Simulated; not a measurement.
Born–Oppenheimer molecular dynamics of FH7Si3 (11 atoms, charge 0, multiplicity 1). It starts at the highest image of a converged band. Of that band: Neighbouring images differ by up to 1.3 eV, so the band resolves the path poorly. A vibrational analysis at the climbing image gives one clearly imaginary mode, 1233i cm⁻¹: a first-order saddle point.

Method: RKS PBE0-D4/cc-pVDZ.

```
ensemble                      : NVE (velocity Verlet)
time step                     : 0.5 fs
steps asked                   : 200
starting velocities drawn for : 100 K
seed                          : 10296
```

First frame:

```xyz
11
Properties=species:S:1:pos:R:3
Si 0.415 0.050 -0.467
F 0.713 -0.129 1.499
H 1.586 -0.001 0.709
Si -1.083 1.869 -0.618
H -2.404 1.575 0.031
H -0.496 3.105 -0.005
H -1.312 2.120 -2.082
Si -0.913 -1.846 -0.936
H -2.099 -1.894 -0.017
H -1.400 -1.729 -2.352
H -0.133 -3.119 -0.800
```

Problem. How far do the bonds stretch over the last three quarters of this one trajectory? (Pairs bonded in most of those frames.)

Solution. 
```csv
bond,mean (Å),spread (Å),shortest,longest
Si1–Si4,2.393,0.016,2.36,2.42
Si1–Si8,2.400,0.020,2.36,2.42
F2–H3,0.933,0.021,0.90,0.99
Si4–H5,1.504,0.005,1.49,1.51
Si4–H6,1.506,0.020,1.48,1.54
Si4–H7,1.509,0.010,1.49,1.53
Si8–H9,1.505,0.008,1.49,1.52
Si8–H10,1.510,0.013,1.49,1.53
Si8–H11,1.504,0.004,1.50,1.51
```

Mean temperature of the second half: 239 K. The conserved energy stayed within 0.045 meV per atom of its start (net change 0.027 meV per atom), so the integration is sound. The kinetic energy rose, since the run started high on the potential surface and went downhill. It ends in pieces (FH + H6Si3), so much of that is their flight and rotation, not heat. A run of 0.1 ps of so small a system gives no equilibrium averages. The orbitals stay closed-shell, which can raise the energy where a bond breaks towards radicals; this wasn't checked here.

Run time: 7.7 min on 2 threads of Arm Neoverse V2 (shared host), peak memory 0.23 GiB.
